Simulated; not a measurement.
Input (r2SCANh/def2-TZVPD):

Input:
```yaml
crystal:
  periodic: [false, false, false]
  atoms:
    - {symbol: C, position_ang: [-0.58948698, 0.07484221, -0.49893396]}
    - {symbol: C, position_ang: [0.83140566, -0.16547035, -0.19588443]}
    - {symbol: Cl, position_ang: [1.03358835, -1.27116161, 1.24227772]}
    - {symbol: Cl, position_ang: [1.72363634, 1.35556209, 0.07352472]}
    - {symbol: Cl, position_ang: [-1.36654689, -1.03321451, -1.54127038]}
    - {symbol: Cl, position_ang: [-1.55295915, 1.02081697, 0.53079250]}
    - {symbol: H, position_ang: [1.30727087, -0.68028146, -1.02160706]}
basis:
  gaussian:
    orbitals: def2-TZVPD
hamiltonian:
  xc: {name: r2SCANh}
magnetization: {spin_polarized: true, initial_magnetization: 1}
output: {forces: true}
```

Output:

```
Functional definition: r2SCANh
integrals: 0.33 GiB planned
1519 factors; their error is unknown
mean field: 3.31 GiB planned
mean field evaluation 1: about -52173.5015 eV, gradient 2.7e1 eV
mean field evaluation 2: about -52165.3455 eV, gradient 4.8e1 eV
mean field evaluation 4: about -52176.9649 eV, gradient 1.6e0 eV
mean field evaluation 8: about -52176.9813 eV, gradient 2.0e-1 eV
mean field evaluation 16: about -52177.0077 eV, gradient 8.8e-4 eV
mean field -52177.00768084 eV, -1917.4696654248 hartree, gradient 7.3e-5 eV, S^2 0.758627; 0 other end points of the search recorded, 0 dependent functions left out
the calculation of the forces begins
reference -52177.00771852 eV, -1917.4696668095 hartree; 41, 40 occupied and 226, 227 virtual orbitals, 1519 factors
Total energy: -52177.00771852 eV, -1917.4696668095 hartree
Atom 0 at    -0.589487     0.074842    -0.498934 Å, force    -0.156197     0.018601     0.021988 eV/Å
Atom 1 at     0.831406    -0.165470    -0.195884 Å, force     0.105113     0.051919     0.231222 eV/Å
Atom 2 at     1.033588    -1.271162     1.242278 Å, force    -0.052015     0.189579    -0.219771 eV/Å
Atom 3 at     1.723636     1.355562     0.073525 Å, force    -0.181196    -0.242091    -0.026383 eV/Å
Atom 4 at    -1.366547    -1.033215    -1.541270 Å, force     0.117176     0.150176     0.167824 eV/Å
Atom 5 at    -1.552959     1.020817     0.530793 Å, force     0.149868    -0.148874    -0.144056 eV/Å
Atom 6 at     1.307271    -0.680281    -1.021607 Å, force     0.017251    -0.019310    -0.030825 eV/Å
Dipole moment:    -0.056346    -0.043839    -0.243376 e Å
```

It need not be the lowest isomer of its formula.
